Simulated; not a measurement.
Basis sets compared for trans-Ni(CN)2(CNMe)2 (C₆H₆N₄Ni). Charge 0, multiplicity 1. Geometry PBE-D4/def2-SVP. The program on 2 threads of AMD EPYC 7R13 on a shared host and a share (18 GiB) of an NVIDIA H100 80GB HBM3; times are rough, and most runs start from earlier orbitals.

```
atom   x (Å)   y (Å)   z (Å)
 Ni1   0.005   0.002   0.002
  C2  -1.681  -0.395   0.695
  N3  -2.744  -0.647   1.137
  C4  -0.495   1.723  -0.228
  N5  -0.821   2.842  -0.378
  C6  -1.213   4.183  -0.554
  H7  -1.564   4.341  -1.594
  H8  -0.355   4.859  -0.363
  H9  -2.037   4.435   0.144
 C10   1.691   0.398  -0.689
 N11   2.759   0.651  -1.120
 C12   0.501  -1.721   0.228
 N13   0.823  -2.842   0.375
 C14   1.205  -4.186   0.549
 H15   1.693  -4.314   1.536
 H16   1.920  -4.485  -0.243
 H17   0.314  -4.845   0.504
```

The restricted singlet is unstable towards broken spin symmetry in Hartree–Fock (as tested in another run); at PBE-D4/def2-SVP, PBE-D4/def2-TZVP, PBE0-D4/def2-SVP, PBE0-D4/def2-TZVP this wasn't settled.

Binding counts from free atoms (Ni triplet, C triplet, N quartet, H doublet) in the same basis, without a counterpoise term.

```tsv
level	functions	energy (Eh)	HOMO (eV)	LUMO (eV)	binding per atom (eV)	wall time
PBE-D4/def2-SVP	201	-1958.2655	-5.71	-2.63	4.98	4.1 s
PBE0-D4/def2-SVP	201	-1958.2355	-7.50	-1.79	4.72	7 s
```

Estimate the rows for PBE-D4/def2-TZVP, PBE0-D4/def2-TZVP (with forces).


```tsv
level	functions	energy (Eh)	HOMO (eV)	LUMO (eV)	binding per atom (eV)	wall time
PBE-D4/def2-TZVP	391	-1958.9909	-6.05	-2.86	4.88	3.3 s
PBE0-D4/def2-TZVP (with forces)	391	-1958.9505	-7.75	-1.99	4.64	30 s
```
